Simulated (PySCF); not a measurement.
Rn+ (radon, charge +1) across methods

[Xe] 4f14 5d10 6s2 6p5, 2P determinant. Calculation: PySCF 2.14, in aug-cc-pVTZ-PP with ECP60MDF (6s5p4d2f, 55 functions); scalar relativity through the core potential.

| method | E (hartree) | mean ε 6s β (eV) | mean ε 6p α (eV) | mean ε 6p β (eV) | Σ⟨r²⟩ (bohr²) | ⟨S²⟩ |
| --- | --- | --- | --- | --- | --- | --- |
| LDA | -287.9287 | -30.652 | -16.472 | -15.795 | 58.57 | 0.751 |
| M06 | -288.2682 | -31.686 | -17.167 | -16.411 | 58.96 | 0.751 |
| UHF | -287.14702 | -36.417 | -20.667 | -19.570 | 58.93 | 0.758 |
| r2SCANh | -288.3699 | -31.407 | -17.237 | -16.371 | 58.42 | 0.754 |
| HSE06 | -288.2722 | -31.667 | -17.210 | -16.427 | 58.56 | 0.753 |
| BP86 | -288.4305 | -30.412 | -16.434 | -15.737 | 58.49 | 0.752 |
| PBE | -288.2837 | -30.258 | -16.326 | -15.599 | 58.57 | 0.752 |
| r2SCAN | -288.3892 | -30.713 | -16.762 | -15.913 | 58.43 | 0.754 |

Q: Estimate the same row for PBE0.

A: E (hartree) = -288.2776; mean ε 6s β (eV) = -32.117; mean ε 6p α (eV) = -17.652; mean ε 6p β (eV) = -16.849; Σ⟨r²⟩ (bohr²) = 58.46; ⟨S²⟩ = 0.753.

Energies and moments cover only the electrons outside the core potential. Spin-orbit coupling, absent here, splits the open shell strongly.
